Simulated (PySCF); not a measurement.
# Bonding in `C=C(C#N)C(F)F`

C4H3F2N.
Numbering: `[CH2:1]=[C:2]([C:3]#[N:4])[CH:5]([F:6])[F:7]` (hydrogens: H8, H9 on C1; H10 on C5)

Cartesian coordinates in Å at the GFN2-xTB level; atoms count from 1:
```
atom  x, y, z in Å
C1     1.3515    0.1775   -0.5067
C2     0.1290    0.2868    0.0062
C3    -0.3447    1.4918    0.5831
N4    -0.7347    2.4656    1.0415
C5    -0.8551   -0.8631    0.0422
F6    -0.4805   -1.8547   -0.7955
F7    -0.8992   -1.4081    1.2835
H8     1.6903   -0.7484   -0.9404
H9     2.0317    1.0119   -0.5112
H10   -1.8794   -0.5548   -0.2252
```

Bond orders from the PBE0/pcSseg-1 density (PySCF). One conformer (not necessarily the lowest) at the GFN2-xTB geometry, without solvent, vibrations or thermal averaging.

Task: Where do the orders between heavy atoms depart from those drawn in the SMILES?

Result: The largest departure is 0.095, at C1–C2 (drawn double, 1.905).

Task: Give the Mayer order of every bond, beside its length.

Result: 
```tsv
bond	drawn as	length (Å)	Mayer order
C1–C2	double	1.330	1.905
C2–C3	single	1.417	1.002
C3–N4	triple	1.145	3.018
C2–C5	single	1.514	0.960
C5–F6	single	1.351	0.962
C5–F7	single	1.356	0.978
C1–H8	single	1.077	0.933
C1–H9	single	1.077	0.944
C5–H10	single	1.103	0.947
```

Bonds between the same two heavy elements. C–C: lowest C2–C5 (0.960, 1.514 Å), highest C1–C2 (1.905, 1.330 Å). C–F: all 2 within 0.02 of one another (0.962 to 0.978).

Task: Sum the orders of all bonds at each heavy atom with more than one neighbour and set the sums beside the valence in the SMILES.

Result: C1 3.782 (drawn 4), C2 3.867 (drawn 4), C3 4.020 (drawn 4), C5 3.847 (drawn 4). Orders between atoms that aren't bonded are not in these sums.

Mayer orders depend on the basis set.

Cost: the PBE0/pcSseg-1 NMR shielding run behind this (10 atoms in its input) took 45 s (wall time) on one thread of Intel Xeon at 2.5 GHz, with a peak memory of 0.62 GiB. The host was shared with other jobs.
